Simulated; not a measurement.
`CC(C)O[SiH2]Cl` + H₂ → `CCO[SiH2]Cl` + CH₄  (hydrogenolysis of a C–C bond)

Calculated with an electronic-structure code (gas phase, PBE0-D4/def2-TZVP geometries, no zero-point term in ΔE). CCSD(T)/CBS adds triple-zeta CCSD(T) − MP2 to the extrapolated MP2 energy (def2 sets, frozen cores). This one scheme is used for every species. DFT in def2-TZVPP. B3LYP here is the variant with VWN-RPA as its local correlation; programs differ in this. Each species was taken in one conformer, which may not be the lowest.

`CC(C)O[SiH2]Cl`:

```xyz
15

C     0.270   -1.192    1.357
C     0.127    0.010    0.450
C    -0.854    1.033    0.981
O    -0.325   -0.449   -0.827
Si    0.378   -0.063   -2.238
Cl    0.160    1.939   -2.677
H     0.987   -1.905    0.946
H     0.615   -0.886    2.347
H    -0.694   -1.695    1.464
H     1.111    0.487    0.332
H    -0.532    1.400    1.958
H    -1.843    0.581    1.088
H    -0.934    1.882    0.301
H    -0.305   -0.841   -3.289
H     1.840   -0.301   -2.192
```

H₂:

Z-matrix (Å, degrees):
```
H
H 1 0.746
```

`CCO[SiH2]Cl`:

```xyz
12

C     0.556    1.858   -0.041
C     0.299    0.438   -0.476
O    -0.398   -0.248    0.556
Si   -0.659   -1.852    0.577
Cl   -1.831   -2.434   -1.011
H     1.166    1.880    0.864
H     1.082    2.403   -0.828
H    -0.386    2.370    0.166
H     1.245   -0.076   -0.689
H    -0.303    0.417   -1.391
H     0.611   -2.605    0.445
H    -1.381   -2.151    1.828
```

CH₄:

Z-matrix (Å, degrees):
```
C
H 1 1.090
H 1 1.090 2 109.5
H 1 1.090 2 109.5 3 -120.0
H 1 1.090 2 109.5 3 120.0
```

| level | ΔE (kJ/mol) | difference from CCSD(T)/CBS |
| --- | --- | --- |
| PBE-D4 | -52.3 | -1.1 |
| r2SCAN-D4 | -53.2 | -2.0 |
| B3LYP-D4 | -56.3 | -5.1 |
| ωB97X-V | -53.4 | -2.2 |
| B2PLYP | -61.4 | -10.2 |
| PBE | -60.2 | -9.0 |
| r2SCAN | -55.6 | -4.4 |
| B3LYP | -68.7 | -17.5 |
| MP2/def2-TZVPP | -48.6 | 2.6 |
| SCS-MP2/def2-QZVPP | -53.2 | -2.0 |
| CCSD(T)/CBS | -51.2 | 0 |

Largest T1 diagnostic among the species: 0.010.

The D4 term adds +12.4 kJ/mol with B3LYP and +7.0 kJ/mol with PBE0; it sums over pairs of atoms, weighted by their polarisabilities, and B3LYP, whose exchange is more repulsive, gets the larger term. In def2-TZVPP, CCSD(T) changes the Hartree–Fock value by +24.0 kJ/mol (the triples alone add +4.7 kJ/mol) and MP2 changes it by +27.7 kJ/mol.

CCSD(T)/CBS has its own doubt, a few kJ/mol and more with outer-core shells, so smaller differences from it don't rank the levels.

Wall-clock times of runs on species here (2 to 15 atoms): PBE0-D4/def2-TZVP vibrational analysis (3 runs), 0.15 s to 5.1 min each on 2 to 4 threads; PBE0-D4/def2-TZVPP single point (4 runs), 0.05 to 9.5 s each on 2 to 4 threads, plus one NVIDIA H100 GPU for one of the runs; wB97X-V/def2-TZVPP single point (4 runs), 0.15 to 15 s each on 2 to 4 threads, plus one NVIDIA H100 GPU for one of the runs; PBE0-D4/def2-TZVP relaxation (4 runs), 0.15 s to 2.9 min each on 2 to 4 threads, plus one NVIDIA H100 GPU for one of the runs. They ran on AMD EPYC 7R13 or Arm Neoverse N1 (where recorded). Some hosts and some GPUs were shared with other jobs. The program was a development build.
